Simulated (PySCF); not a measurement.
These are B3LYP-D3(BJ)/def2-TZVP // r2SCAN-D4/def2-SVP (PySCF) values and carry that method's errors. Isolated molecules, 0 K electronic values unless said otherwise. One relaxed conformer stands for a flexible species; it need not be the lowest. B3LYP has the VWN-RPA correlation part, as in Gaussian. 

Reference species: [Zn(OCH3)2] (neutral, multiplicity 1).

```
Property                                  Value
-------------------------------------  --------
charge on the central atom (Mulliken)    0.58 e
LUMO                                   -1.32 eV
HOMO                                   -7.25 eV
coordination number                           2
```

Changed species: [Zn(OCH3)(N(CH3)2)] (1 of 2 OCH3 replaced by N(CH3)2; the reference has 0 of 2 OCH3 replaced by N(CH3)2).

What does the change do to the charge on the central atom (Mulliken), LUMO, HOMO and coordination number?

the charge on the central atom (Mulliken) falls by 0.20 e, to 0.38 e; the LUMO goes up by 0.41 eV, to -0.91 eV; the HOMO increases by 1.50 eV, to -5.75 eV; the coordination number stays essentially unchanged.
